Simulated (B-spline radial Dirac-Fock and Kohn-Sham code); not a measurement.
## X-ray scattering factor of Mn⁹⁺

System: manganese as Mn⁹⁺ in the configuration [Ne] 3s2 3p4.

The computed values come from a radial finite-basis atomic code: Dirac-Fock orbitals of the configuration average with a finite nucleus. f₀ is the Fourier transform of the spherical electron density, S the Waller-Hartree incoherent function, and s = sin θ/λ.

```csv
s (Å⁻¹),f₀,S
0,16.000,0.000
0.1,15.656,0.410
0.12,15.509,0.582
0.15,15.245,0.887
0.18,14.934,1.238
0.23,14.329,1.899
0.28,13.643,2.614
0.35,12.610,3.631
0.43,11.419,4.723
0.53,10.051,5.902
0.65,8.707,7.036
0.8,7.496,8.133
0.98,6.518,9.175
1.21,5.581,10.289
1.5,4.517,11.468
1.84,3.413,12.538
2.27,2.404,13.456
2.8,1.716,14.139
3.46,1.333,14.656
4.26,1.110,15.079
5.26,0.907,15.440
6.48,0.690,15.706
7.99,0.476,15.870
```

f₀ starts at the number of electrons, 16, and has fallen to half at s ≈ 0.74 Å⁻¹. The sum of ⟨r²⟩ over the electrons is 4.771 bohr².
